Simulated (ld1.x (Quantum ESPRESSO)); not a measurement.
# Building the ultrasoft potential for plutonium (LDA (PZ), non-relativistic).

ld1.x (Quantum ESPRESSO) 7.5 input, shortened:

```
&input
   title='Pu', zed=94., rel=0, dft='PZ', iswitch=3,
   config='[Rn] 5f6 6d0 7s0.5 7p0'
 /
 &inputp
   pseudotype=3, tm=.true., lloc=-1, rcloc=2.05,
   nlcc=.true., new_core_ps=.true., rcore=1.40
 /
8
6S  1  0   2.00   0.00  2.70  3.25  0.0
7S  2  0   0.50   0.00  2.70  3.25  0.0
6P  2  1   6.00   0.00  2.40  3.20  0.0
7P  3  1   0.00   0.00  2.40  3.20  0.0
6D  3  2   0.00   0.00  2.50  3.45  0.0
6D  3  2   0.00   3.65  2.50  3.45  0.0
5F  4  3   6.00   0.00  1.20  1.60  0.0
5F  4  3   0.00   4.10  1.20  1.60  0.0
 &test
   configts(1)='5f6 6s2 6p6 6d0 7s0.5 7p0'
 /
```

(1) Does this generation succeed?

Results:

(1) No. ld1.x (Quantum ESPRESSO) 7.5 stopped with "chargeps: negative rho": the pseudo-density turned negative during the self-consistent test, most likely because a state had been found with a wrong node count and its wave set to zero before. Before that it printed "Warning: n=2, l=0 expected 1 nodes, found 3".

The run behind this lasted 0.73 s of wall time on one thread (processor not recorded).
